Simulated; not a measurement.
Results of a calculation; reference values are marked as such.
Er I, 68 electrons, occupied as [Kr] 4d10 4f12.5 5s1.5 5p6 6s2 (fractional occupations, a model configuration).

Level of theory: scalar-relativistic Kohn-Sham, r2SCAN, spin-polarised, spherical densities, finite nucleus; open shells are filled with parallel spins first (spin-orbit coupling, left out, can overturn this in heavy ions); meta-GGA in the generalised Kohn-Sham scheme; Fermi nuclear charge, rms radius 5.2516 fm (a radial shooting solver on a logarithmic mesh with Libxc functionals).

Energy parts (eV):
total: -356073.68
kinetic: 385986.55
electron-nucleus: -873906.18
Hartree: 139414.54
exchange-correlation: -7568.58

Orbitals (lengths in bohr, moments of r in powers of bohr; r(max) is where P^2 peaks; r(90%) holds 90 % of the orbital's charge):
\begin{tabular}{lrrrrrr}
orbital & occ. & eigenvalue (eV) & <r^2> & r(max) & <r> & r(90%) \\ \hline
1s up & 1 & -57443.97 & 0.0005681 & 0.01286 & 0.02037 & 0.0369 \\
1s down & 1 & -57443.90 & 0.0005681 & 0.01286 & 0.02037 & 0.0369 \\
2s up & 1 & -9672.871 & 0.008833 & 0.07320 & 0.08644 & 0.134 \\
2s down & 1 & -9672.841 & 0.008832 & 0.07320 & 0.08644 & 0.134 \\
2p up & 3 & -8552.208 & 0.007189 & 0.05956 & 0.07672 & 0.125 \\
2p down & 3 & -8552.167 & 0.007189 & 0.05956 & 0.07672 & 0.125 \\
3s up & 1 & -2175.226 & 0.05789 & 0.2069 & 0.2250 & 0.330 \\
3s down & 1 & -2174.363 & 0.05786 & 0.2069 & 0.2250 & 0.330 \\
3p up & 3 & -1832.593 & 0.05833 & 0.2037 & 0.2243 & 0.336 \\
3p down & 3 & -1831.725 & 0.05830 & 0.2037 & 0.2243 & 0.335 \\
3d up & 5 & -1403.336 & 0.04876 & 0.1666 & 0.2038 & 0.317 \\
3d down & 5 & -1402.657 & 0.04872 & 0.1665 & 0.2038 & 0.317 \\
4s up & 1 & -433.5961 & 0.2920 & 0.4741 & 0.5087 & 0.730 \\
4s down & 1 & -431.7263 & 0.2920 & 0.4742 & 0.5087 & 0.730 \\
4p up & 3 & -320.4818 & 0.3312 & 0.4956 & 0.5395 & 0.785 \\
4p down & 3 & -318.6204 & 0.3310 & 0.4956 & 0.5394 & 0.784 \\
4d up & 5 & -168.2979 & 0.3974 & 0.5124 & 0.5850 & 0.880 \\
4d down & 5 & -166.4011 & 0.3972 & 0.5124 & 0.5848 & 0.879 \\
5s up & 1 & -54.1840 & 1.772 & 1.115 & 1.254 & 1.81 \\
5s down & 0.5 & -52.4761 & 1.802 & 1.120 & 1.264 & 1.83 \\
5p up & 3 & -28.0220 & 2.518 & 1.274 & 1.486 & 2.19 \\
5p down & 3 & -26.8159 & 2.588 & 1.284 & 1.505 & 2.22 \\
6s up & 1 & -3.9856 & 18.53 & 3.404 & 4.037 & 5.98 \\
6s down & 1 & -3.9289 & 18.92 & 3.437 & 4.079 & 6.05 \\
4f up & 7 & -3.2220 & 0.9801 & 0.5120 & 0.8355 & 1.47 \\
4f down & 5.5 & -1.4454 & 1.089 & 0.5125 & 0.8629 & 1.53 \\
\end{tabular}

The highest occupied level is 4f down at -1.445 eV. The density falls to 0.001 e/bohr^3 at r = 5.15 bohr. The spin density at the nucleus is 212.0 e/bohr^3 (1s 1.0, 2s 0.3, 3s -5.6, 4s 2.3, 5s 213.5, 6s 0.4). Spin moment in Bohr magnetons: 2. The electron density at the nucleus is 9.191e+05 e/bohr^3 (large components only).

Timing: the run behind this needed 0.66 s (wall time) on one thread (processor not recorded).
